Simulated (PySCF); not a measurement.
Species: C6H9NO2Si.
Cartesian coordinates in Å at the GFN2-xTB level; atoms count from 1:
```
atom  x, y, z in Å
C1     2.991   -0.422    0.710
N2     1.795   -0.795    0.705
C3     0.803   -0.237   -0.075
C4     0.563    1.082   -0.081
C5    -0.602    1.729   -0.768
O6    -1.861    1.221   -0.399
Si7   -2.275    0.052    0.641
C8    -1.284   -1.531    0.170
O9    -1.559   -2.651    0.522
C10   -0.080   -1.256   -0.732
H11    3.401    0.346    0.048
H12    3.672   -0.897    1.402
H13    1.218    1.736    0.475
H14   -0.606    2.803   -0.550
H15   -0.518    1.606   -1.858
H16   -3.684   -0.078    0.318
H17   -1.993    0.347    2.047
H18   -0.463   -0.863   -1.675
H19    0.470   -2.182   -0.908
```

Computed at PBE0/pcSseg-1 (PySCF, non-relativistic), with Q(14N) = 0.02044 b, Q(17O) = −0.0256 b: N2, 14N (I = 1): χzz = -5.285 MHz, η = 0.411; O6, 17O (I = 5/2): χzz = -10.62 MHz, η = 0.279; O9, 17O (I = 5/2): χzz = 12.18 MHz, η = 0.599.

Find the zero-field quadrupole resonance frequencies of 14N at N2.

From ν± = (3/4)|χ|(1 ± η/3) and ν0 = |χ|η/2: ν+ 4.507 MHz, ν− 3.421 MHz, ν0 1.086 MHz (imine nitrogen).

Where would the pure quadrupole (NQR) lines of 17O at O6 fall for the rigid, isolated species?

From the eigenvalues of H = χ/[4I(2I − 1)] × [3Iz² − I(I + 1) + η(Ix² − Iy²)], steps between neighbouring levels, labelled as for η = 0: ±1/2↔±3/2 1.722 MHz, ±3/2↔±5/2 3.138 MHz (silyl ether oxygen).

Where would the pure quadrupole (NQR) lines of 17O at O9 fall for the rigid, isolated species?

From the eigenvalues of H = χ/[4I(2I − 1)] × [3Iz² − I(I + 1) + η(Ix² − Iy²)], steps between neighbouring levels, labelled as for η = 0: ±1/2↔±3/2 2.434 MHz, ±3/2↔±5/2 3.444 MHz (carbonyl oxygen).

In a crystal, neighbours and librations shift these lines. GFN2-xTB bond lengths can be off by several hundredths of an ångström, more for odd bonds, and the gradients follow them. The small basis limits the accuracy of the gradients.

One conformer stands for the species.

The PBE0/pcSseg-1 NMR shielding run behind this (19 atoms in its input) took 50 s (wall time) on one thread of Arm Neoverse V2, with a peak memory of 1 GiB. The host was shared with other jobs.
